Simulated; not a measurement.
Two members of one family (Series Cp2ZrX2), computed with an electronic-structure code in the gas phase; def2 core potentials for Zr, no spin–orbit coupling. Binding counts from free atoms in the multiplicity of their measured ground term, without zero-point energy. Names give formal oxidation states. A dash marks a value that wasn't run or was left out as unsound. The structures are stationary points that may keep the symmetry of their start.

First: ZrCp2(CN)2 (singlet, charge 0, PBE-D4/def2-SVP geometry).

```xyz
25

Zr    0.021    0.404    0.047
C    -0.457   -1.334   -1.690
C     0.400   -0.378   -2.309
C    -0.316    0.854   -2.414
C    -1.613    0.661   -1.860
C    -1.698   -0.689   -1.396
H    -0.212   -2.383   -1.485
H     1.432   -0.549   -2.640
H     0.076    1.788   -2.834
H    -2.403    1.416   -1.786
H    -2.570   -1.147   -0.915
C    -0.098   -1.583    1.538
C    -0.365   -0.469    2.385
C     0.817    0.330    2.446
C     1.826   -0.305    1.665
C     1.259   -1.480    1.088
H    -0.800   -2.391    1.299
H    -1.315   -0.245    2.884
H     0.922    1.279    2.987
H     2.849    0.059    1.517
H     1.784   -2.195    0.442
C     1.773    1.716   -0.442
N     2.675    2.433   -0.700
C    -1.583    1.740    0.866
N    -2.403    2.466    1.306
```

```json
{"level": "PBE-D4/def2-SVP", "HOMO (eV)": "-6.77", "LUMO (eV)": "-3.67", "gap (eV)": "3.10", "binding per atom (eV)": "–"}
{"level": "PBE-D4/def2-TZVP", "HOMO (eV)": "-6.80", "LUMO (eV)": "-3.76", "gap (eV)": "3.04", "binding per atom (eV)": "–"}
{"level": "r2SCAN-D4/def2-TZVP", "HOMO (eV)": "-6.99", "LUMO (eV)": "-3.67", "gap (eV)": "3.32", "binding per atom (eV)": "–"}
{"level": "PBE0-D4/def2-SVP", "HOMO (eV)": "-7.85", "LUMO (eV)": "-2.91", "gap (eV)": "4.94", "binding per atom (eV)": "5.32"}
{"level": "PBE0-D4/def2-TZVP", "HOMO (eV)": "-7.83", "LUMO (eV)": "-2.95", "gap (eV)": "4.87", "binding per atom (eV)": "5.25"}
```

Metal–donor distances: 12 × C 2.24 to 2.53 Å.

Second: ZrCp2(CCH)2 (singlet, charge 0, PBE-D4/def2-SVP geometry).

Cartesian coordinates in Å:
```
Zr 0.1311 -0.0833 -0.0560
C -0.8572 2.2338 -0.1035
C -0.4522 1.9490 -1.4386
C 0.9741 1.8578 -1.4557
C 1.4474 2.0836 -0.1346
C 0.3144 2.3033 0.7083
H -1.8890 2.3799 0.2390
H -1.1133 1.8082 -2.3029
H 1.5894 1.6244 -2.3322
H 2.4938 2.0640 0.1891
H 0.3459 2.4991 1.7873
C -1.6642 -0.3854 1.6649
C -0.7038 -1.3973 1.9493
C -0.6898 -2.3111 0.8532
C -1.6607 -1.8815 -0.0975
C -2.2553 -0.6833 0.3939
H -1.9193 0.4607 2.3155
H -0.0626 -1.4506 2.8360
H -0.0249 -3.1770 0.7489
H -1.8852 -2.3701 -1.0507
H -3.0453 -0.1069 -0.1041
C 0.3960 -1.0437 -2.0344
C 0.6248 -1.6016 -3.1197
H 0.8293 -2.0897 -4.0643
C 2.0039 -0.5765 1.0199
C 3.0698 -0.9076 1.5612
H 4.0027 -1.1985 2.0277
```

Problem. Estimate the same table for the second.

Solution. 
```json
{"level": "PBE-D4/def2-SVP", "HOMO (eV)": "-5.66", "LUMO (eV)": "-2.72", "gap (eV)": "2.94", "binding per atom (eV)": "–"}
{"level": "PBE-D4/def2-TZVP", "HOMO (eV)": "-5.70", "LUMO (eV)": "-2.80", "gap (eV)": "2.90", "binding per atom (eV)": "–"}
{"level": "r2SCAN-D4/def2-TZVP", "HOMO (eV)": "-5.87", "LUMO (eV)": "-2.66", "gap (eV)": "3.21", "binding per atom (eV)": "–"}
{"level": "PBE0-D4/def2-SVP", "HOMO (eV)": "-6.71", "LUMO (eV)": "-1.95", "gap (eV)": "4.76", "binding per atom (eV)": "5.20"}
{"level": "PBE0-D4/def2-TZVP", "HOMO (eV)": "-6.70", "LUMO (eV)": "-1.99", "gap (eV)": "4.71", "binding per atom (eV)": "5.14"}
```

Metal–donor distances: 12 × C 2.22 to 2.54 Å.

Wall time of the runs with 25 to 27 atoms in the input: PBE-D4/def2-TZVP single point (5 runs), 6.5 to 21 s each on 2 to 4 threads, plus one NVIDIA H100 GPU for 4 of the runs; PBE0-D4/def2-TZVP single point (5 runs), 6 to 74 s each on 2 to 4 threads, plus one NVIDIA H100 GPU for 4 of the runs; r2SCAN-D4/def2-TZVP single point (3 runs), 6 to 39 s each on 2 to 4 threads, plus one NVIDIA H100 GPU for 2 of the runs; PBE-D4/def2-SVP single point (5 runs), 6 to 52 s each on 2 to 4 threads, plus one NVIDIA H100 GPU for one of the runs; PBE-D4/def2-SVP relaxation (2 runs), 19 to 36 s each on 2 to 4 threads, plus one NVIDIA H100 GPU for one of the runs; PBE0-D4/def2-SVP single point (5 runs), 7.5 s to 4.2 min each on 2 to 4 threads, plus one NVIDIA H100 GPU for one of the runs. They ran on 2 to 4 threads of AMD EPYC 7R13 or Arm Neoverse V2, plus one NVIDIA H100 GPU for 13 of the runs. Launch command of the longest: `dft run in.yaml --threads 4 --pin off --events-out ev --progress --plain --max-ram 6963MiB`. This isn't a like-for-like benchmark. The hosts and some GPUs were shared, and the program was a development build.
